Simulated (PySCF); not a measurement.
**Substituent effects on chemical shifts**

Parent skeleton `[F:1][CH2:2][SiH:3]1[CH2:4][CH2:5][NH:6]1`; one hydrogen on atom 5 is replaced by X. Hydrogens on one atom are averaged.

Isolated molecule, equivalent nuclei averaged, one conformer, non-relativistic Hamiltonian. GIAO PBE0/pcSseg-1 shieldings; coordinates at the GFN2-xTB level; PySCF.

Chemical shifts δ = σref − σ; 19F (σref 170.95) against CFCl3; 13C (σref 186.93), 29Si (σref 349.16), 1H (σref 31.72) vs TMS; NH3 for 15N (σref 267.73), all at this level.

(1) Order these by the shift of Si3, most shielded first.
A. X = iPr
B. X = C2H5
C. X = nPr
D. X = CH3
E. X = CHF2

(2) Order these by the shift of N6, most shielded first.
A. X = CH3
B. X = CHF2
C. X = CH=NH
D. X = iPr
E. X = nPr

Answers

(1) A (-10.6 ppm), B (-5.8 ppm), D (-0.4 ppm), C (6.5 ppm), E (12.5 ppm).

(2) C (35.3 ppm), B (43.2 ppm), D (52.5 ppm), E (55.8 ppm), A (59.7 ppm).

Unscaled 19F shifts against computed CFCl3 carry errors that often reach 10 to 50 ppm. Experimental scales use liquid or dissolved standards, which lie at an offset from isolated NH3 (liquid NH3: subtract about 20 ppm).

Time and hardware: 9 timed runs behind this (PBE0/pcSseg-1 NMR shielding; inputs of 17 to 23 atoms) took 81 s to 3.7 min of wall time each (median 2 min), on one thread of Intel Xeon at 2.5 GHz. The hosts were shared with other jobs.
